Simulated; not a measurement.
The gradient vanishes at this geometry of FeH2 (point group C2v).

```xyz
3

Fe     0.0000    -0.0483    -0.6619
H      1.1417     0.0067     0.3323
H     -1.1418     0.0415     0.3296
```
Charge 0, spin multiplicity 3.

A frequency calculation with r2SCAN/def2-TZVP, unrestricted follows. What does it show?

Minimum. Harmonic wavenumbers (cm⁻¹): 710, 1871, 1876. At this level the state lies 18.2 kcal/mol above the end found at multiplicity 5. At this point <S²> = 2.09.
